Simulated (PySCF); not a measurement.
Positional isomers: azulene fluoro+boryl. All species are isolated molecules in the gas phase. One relaxed conformer stands for each flexible species; it need not be the lowest. Strings in code marks are SMILES.

The vertical ionisation energy (Delta-SCF) from two functionals at the same geometries (B3LYP-D3(BJ)/def2-SVP), both in PySCF: PBE-D3(BJ)/def2-TZVP and TPSSh-D3(BJ)/def2-TZVP. Delta-SCF ions had no search for a lower state. 

```json
[
 {"species": "`Bc1cc(F)c2cccccc1-2`", "PBE-D3(BJ)/def2-TZVP (eV)": "7.70", "TPSSh-D3(BJ)/def2-TZVP (eV)": "7.58"},
 {"species": "`Bc1cc2ccc(F)ccc-2c1`", "PBE-D3(BJ)/def2-TZVP (eV)": "7.68", "TPSSh-D3(BJ)/def2-TZVP (eV)": "7.55"},
 {"species": "`Bc1cc2cccc(F)cc-2c1`", "PBE-D3(BJ)/def2-TZVP (eV)": "7.54", "TPSSh-D3(BJ)/def2-TZVP (eV)": "7.42"},
 {"species": "`Bc1cc2ccccc(F)c-2c1`", "PBE-D3(BJ)/def2-TZVP (eV)": "7.67", "TPSSh-D3(BJ)/def2-TZVP (eV)": "7.54"},
 {"species": "`Bc1ccc(F)c2cccc-2c1`", "PBE-D3(BJ)/def2-TZVP (eV)": "7.83", "TPSSh-D3(BJ)/def2-TZVP (eV)": "7.70"},
 {"species": "`Bc1ccc2c(F)ccccc1-2`", "PBE-D3(BJ)/def2-TZVP (eV)": "7.89", "TPSSh-D3(BJ)/def2-TZVP (eV)": "7.77"}
]
```

Over these rows, drawn at random from the members with no instability flagged (it was tested for open shells, ions and some series alone), PBE minus TPSSh-D3(BJ): mean +0.13 eV, from +0.11 eV to +0.14 eV.
